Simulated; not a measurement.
All-electron atom: Rf II in [Rn] 5f14 6d1 6f2 (not the ground configuration).

Method: Dirac Kohn-Sham, PBE, spin-unpolarised, spherical densities, finite nucleus; open shells fill j = l - 1/2 first; Fermi nuclear charge, rms radius 5.95 fm (estimated from 0.836 A^(1/3) + 0.57 fm); computed with a radial shooting solver on a logarithmic mesh with Libxc functionals.

Energy parts (eV):
part                       energy
total                 -1053402.73
kinetic                1397388.18
electron-nucleus      -2817703.37
Hartree                 383380.91
exchange-correlation    -16468.45

Orbitals (lengths in bohr, moments of r in powers of bohr; <r^-3> diverges for s and p1/2):
orbital  occ.  eigenvalue (eV)   <r^-3>  small-component weight
1s1/2       2        -157137.8        -                1.71e-01
2s1/2       2        -30841.53        -                4.13e-02
2p1/2       2        -29932.20        -                4.17e-02
2p3/2       4        -22740.58    55710                3.32e-02
3s1/2       2        -8090.573        -                1.44e-02
3p1/2       2        -7659.026        -                1.44e-02
3p3/2       4        -5949.984    14610                1.19e-02
3d3/2       4        -5272.997     2631                1.18e-02
3d5/2       6        -4955.520     1864                1.12e-02
4s1/2       2        -2216.064        -                5.48e-03
4p1/2       2        -2011.226        -                5.40e-03
4p3/2       4        -1539.207     4122                4.42e-03
4d3/2       4        -1217.639    715.5                4.20e-03
4d5/2       6        -1135.962    490.6                3.98e-03
4f5/2       6        -712.3539    129.6                3.63e-03
4f7/2       8        -689.1471    119.1                3.54e-03
5s1/2       2        -536.9272        -                1.96e-03
5p1/2       2        -449.8411        -                1.86e-03
5p3/2       4        -323.4153     1095                1.47e-03
5d3/2       4        -196.2498    165.7                1.24e-03
5d5/2       6        -177.7857    111.0                1.16e-03
6s1/2       2         -93.2355        -                4.92e-04
6p1/2       2         -66.0474        -                4.04e-04
6p3/2       4         -45.3281    165.8                2.75e-04
5f5/2       6         -35.4731    17.57                6.94e-04
5f7/2       8         -32.4776    15.63                6.59e-04
6d3/2       1         -16.9238    12.83                1.30e-04
6d5/2       0         -15.5451    8.145                1.15e-04
6f5/2       2          -3.1729  0.09445                9.87e-06
6f7/2       0          -3.1571  0.09397                9.97e-06

The highest occupied level is 6f5/2 at -3.173 eV. The configuration is held as typed, so some empty levels lie below it. Summed over all electrons, <r^2> = 144.7 bohr^2, which gives a Langevin (diamagnetic) susceptibility term of -115 x 10^-6 cm^3/mol. The electron density at the nucleus is 1.719e+07 e/bohr^3.

The run behind this took 0.34 s (wall time) on one thread (processor not recorded).
